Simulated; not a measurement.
Task: Fm+, 99 electrons, occupied as [Rn] 5f12 7s1. Method: Dirac Kohn-Sham, PBE, spin-unpolarised, spherical densities, point nucleus; open shells fill j = l - 1/2 first; computed with a radial shooting solver on a logarithmic mesh with Libxc functionals.

Spin-orbit splittings of the eigenvalues, e(l+1/2) - e(l-1/2), with zeta = 2 splitting/(2l+1) and mean radii in bohr:

shell  occ.  splitting (eV)  zeta (eV)  <r> j=l-1/2  <r> j=l+1/2
2p        6            5856       3904      0.03949      0.05089
3p        6            1379      919.3       0.1208       0.1412
3d       10           264.4      105.8       0.1211       0.1270
4p        6           374.4      249.6       0.2759       0.3148
4d       10           66.31      26.52       0.3084       0.3195
4f       14           18.42      5.262       0.3022       0.3075
5p        6           96.86      64.57       0.5843       0.6660
5d       10           14.28      5.712       0.7283       0.7563
5f       12           1.954     0.5583        1.100        1.147
6p        6               ?          ?        1.402        1.690

Estimate the 6p splitting.

Result: 14.64 eV (zeta = 9.758 eV).

Timing: the run behind this took 0.28 s (wall time) on one thread (processor not recorded).
